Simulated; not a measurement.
**Energy profile**

The step: CH₄BF₂N ([CH3][NH][B]([F])[F]) → CH₃BFN ([CH3][N][B][F]) + HF; bonds formed: F2–H5; bonds broken: B1–F2, N3–H5 (atoms numbered as in the saddle structure below).

```tsv
atom	x (Å)	y (Å)	z (Å)
B1	-0.8030	-0.7979	0.6266
F2	-1.5239	-1.6388	-0.9166
N3	-0.0415	-0.0496	-0.0943
C4	0.9447	0.9799	-0.0359
H5	-0.8247	-0.9231	-1.1036
F6	-1.4064	-1.3656	1.6203
H7	1.1860	1.2714	0.9900
H8	1.8693	0.6522	-0.5193
H9	0.5996	1.8714	-0.5672
```

Electronic energies by CCSD(T) at an estimated basis limit (MP2 extrapolated from triple and quadruple zeta, plus CCSD(T) − MP2 in triple zeta), on PBE0-D4/def2-TZVP structures; CH₄BF₂N, closed shell; no counterpoise correction. Program: an electronic-structure code. Basis: def2-TZVPP and def2-QZVPP. Cores are frozen in the correlated methods. Extrapolation: Hartree–Fock as exp(−7.88 √X), correlation as X^−2.97.

(1) Give the profile in kcal/mol, counted from the start structure. (An estimate is asked for; the value comes from the calculation.)

No T1 diagnostic of these runs exceeds 0.014.

## Answers

(1) The calculation gives:
| point | kcal/mol |
| --- | --- |
| start structure | 0.00 |
| saddle | 83.66 |
| end structure | 71.49 |
| separated: CH₃BFN (linked as [CH3][N][B][F]; B1, N3, C4, F6, H7, H8, H9; singlet) + HF (F2, H5; singlet) | 77.27 |

For scale, one of the runs: CCSD(T)/def2-TZVPP, 211 basis functions, launched by `dft run in.yaml --threads 4 --pin off --events-out ev --progress --plain --max-ram 9574MiB`. The run took 94 s on 4 CPU threads of an Intel Xeon (shared host), with 3.3 GiB of host memory at its peak.
